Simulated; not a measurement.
Species: Am. Configuration: [Rn] 5f7 7s2. Method: scalar-relativistic Kohn-Sham, PBE, spin-polarised, spherical densities, finite nucleus; open shells are filled with parallel spins first (spin-orbit coupling, left out, can overturn this in heavy ions); Fermi nuclear charge, rms radius 5.9048 fm; computed with a radial shooting solver on a logarithmic mesh with Libxc functionals.

Radial electron density D(r) = 4 pi r^2 rho(r):

r (bohr),D(r) (e/bohr),spin D(r)
0.000621,14.05,0.00000602
0.0007287,17.38,0.00000739
0.000862,21.63,0.00000912
0.001012,26.51,0.0000111
0.001187,32.31,0.0000133
0.001393,39.14,0.0000158
0.001635,47.08,0.0000185
0.001934,56.63,0.0000216
0.002269,66.84,0.0000244
0.002663,78.00,0.0000267
0.003125,89.83,0.0000281
0.003668,101.9,0.0000278
0.004304,113.4,0.0000245
0.005091,124.3,0.0000163
0.005975,132.3,0.00000160
0.007011,137.3,-0.0000225
0.008228,138.7,-0.0000596
0.009656,136.4,-0.000114
0.01142,131.0,-0.000196
0.0134,125.2,-0.000307
0.01573,121.5,-0.000463
0.01846,123.1,-0.000685
0.02166,132.1,-0.00101
0.02562,149.1,-0.00153
0.03007,168.4,-0.00227
0.03529,183.8,-0.00325
0.04141,188.4,-0.00418
0.0486,179.8,-0.00387
0.05749,162.4,0.00136
0.06746,150.2,0.0188
0.07917,152.8,0.0625
0.0929,168.5,0.155
0.109,181.9,0.321
0.1279,175.6,0.580
0.1513,147.0,0.936
0.1776,120.1,1.28
0.2084,114.5,1.49
0.2446,127.1,1.42
0.287,132.9,1.01
0.3395,113.2,0.378
0.3984,79.97,-0.0146
0.4676,54.62,0.245
0.5487,45.24,1.38
0.6439,43.03,3.15
0.7617,37.62,5.00
0.8939,28.94,6.03
1.049,21.07,6.05
1.231,15.83,5.22
1.445,12.12,3.93
1.709,8.571,2.54
2.005,5.487,1.49
2.353,3.178,0.805
2.762,1.806,0.411
3.241,1.122,0.199
3.803,0.7757,0.0841
4.499,0.5241,0.0197
5.279,0.3184,-0.00627
6.195,0.1614,-0.0114
7.27,0.06664,-0.00817
8.532,0.02172,-0.00390
10.09,0.004948,-0.00121
11.84,0.0008700,-0.000269
13.9,0.0001071,-0.0000401

D(r) has 4 maxima, at r = 0.00803, 0.0404, 0.113, 0.278 bohr, and minima at 0.0164, 0.0713, 0.199 bohr, inside which lie 1.83, 10.80, 30.13 electrons.

Time and hardware: the run behind this took 2 s of wall time on one thread (processor not recorded).
